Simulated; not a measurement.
The numbers below are computed, except where a source is named.
Species: Cu IV. Configuration: [Ar] 3d(up 5, down 3) (the NIST ground configuration).

Level of theory: scalar-relativistic Kohn-Sham, r2SCAN, spin-polarised, spherical densities, finite nucleus; meta-GGA in the generalised Kohn-Sham scheme; Fermi nuclear charge, rms radius 3.8823 fm (a radial shooting solver on a logarithmic mesh with Libxc functionals).

Energy parts (Ry):
| part | energy |
|---|---|
| total | -3305.27771 |
| kinetic | 3354.77968 |
| electron-nucleus | -7871.67247 |
| Hartree | 1344.65212 |
| exchange-correlation | -133.03704 |

Orbitals (lengths in bohr, moments of r in powers of bohr):
| orbital | occ. | eigenvalue (Ry) | <r> |
|---|---|---|---|
| 1s down | 1 | -655.9956 | 0.05214 |
| 1s up | 1 | -655.9950 | 0.05214 |
| 2s up | 1 | -82.39012 | 0.2349 |
| 2s down | 1 | -82.26668 | 0.2347 |
| 2p up | 3 | -71.44207 | 0.2065 |
| 2p down | 3 | -71.34896 | 0.2062 |
| 3s up | 1 | -12.21374 | 0.7039 |
| 3s down | 1 | -11.97942 | 0.7060 |
| 3p up | 3 | -8.94557 | 0.7349 |
| 3p down | 3 | -8.71289 | 0.7382 |
| 3d up | 5 | -3.71092 | 0.8453 |
| 3d down | 3 | -3.48622 | 0.8624 |

The highest occupied level is 3d down at -47.432 eV. Spin moment in Bohr magnetons: 2. The spin density at the nucleus is -0.490 e/bohr^3 (1s 0.009, 2s -1.947, 3s 1.448).

The calculation behind this needed 0.22 s of wall time on one thread (processor not recorded).
